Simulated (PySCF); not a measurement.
Someone meant to run PBE0/6-31G*, IEF-PCM(water) run with PySCF on HZn, charge +1, singlet, at a GFN2-xTB geometry (such geometries of metal compounds can be far from the true shape).

The PySCF input:
```python
from pyscf import gto, scf, dft, solvent

mol = gto.Mole()
mol.atom = '''
    Zn   -0.000000   -0.000000   -0.048568
    H     0.000000    0.000000    1.457036
'''
mol.basis = '6-31g*'
mol.charge = 1
mol.spin = 0
mol.verbose = 4
mol.build()

mf = dft.RKS(mol)
mf.xc = 'pbe0'
mf = mf.PCM()
mf.with_solvent.method = 'IEFPCM-SMD'
mf.with_solvent.eps = 78.3553
mf.kernel()
```

It wrote (shortened):

```
DIIS = <class 'pyscf.scf.diis.CDIIS'>
diis_start_cycle = 1
diis_space = 8
diis_damp = 0
SCF conv_tol = 1e-09
SCF conv_tol_grad = None
SCF max_cycles = 50
direct_scf = True
direct_scf_tol = 1e-13
XC library pyscf.dft.libxc version 7.1.2
    S. Lehtola, C. Steigemann, M. J. T. Oliveira, and M. A. L. Marques,  SoftwareX 7, 1–5 (2018)
XC functionals = pbe0
    C. Adamo and V. Barone,  J. Chem. Phys. 110, 6158 (1999)
    M. Ernzerhof and G. E. Scuseria,  J. Chem. Phys. 110, 5029 (1999)
radial grids:
    Treutler-Ahlrichs [JCP 102, 346 (1995); DOI:10.1063/1.469408] (M4) radial grids

becke partition: Becke, JCP 88, 2547 (1988); DOI:10.1063/1.454033
pruning grids: <function nwchem_prune>
grids dens level: 3
symmetrized grids: False
atomic radii adjust function: <function treutler_atomic_radii_adjust>
small_rho_cutoff = 0
******** <class 'pyscf.solvent.pcm.PCM'> (In testing) ********

WARN: PCM is an experimental feature. It is still in testing.
Features and APIs may be changed in the future.

lebedev_order = 29 (302 grids per sphere)
eps = 78.3553
frozen = False
Set gradient conv threshold to 3.16228e-05
Initial guess from minao.
tot grids = 30448
Traceback (most recent call last):
  File "input.py", line 19, in <module>
  File "<string>", line 2, in kernel
  File "site-packages/pyscf/scf/hf.py", line 2099, in scf
  File "site-packages/pyscf/scf/hf.py", line 132, in kernel
  File "site-packages/pyscf/solvent/_attach_solvent.py", line 88, in get_veff
  File "site-packages/pyscf/solvent/ddcosmo.py", line 764, in kernel
  File "site-packages/pyscf/solvent/pcm.py", line 470, in _get_vind
  File "site-packages/pyscf/solvent/pcm.py", line 445, in build
RuntimeError: Unknown implicit solvent model: IEFPCM-SMD
```

Problem. What went wrong, and how is it mended?

Solution. The model's name is misspelt. The program stops before any SCF cycle: `RuntimeError: Unknown implicit solvent model: IEFPCM-SMD`. Mend: 'IEF-PCM'.
```diff
 mf = mf.PCM()
-mf.with_solvent.method = 'IEFPCM-SMD'
+mf.with_solvent.method = 'IEF-PCM'
 mf.with_solvent.eps = 78.3553
```
The mended run converges to -1779.23682 Eh.
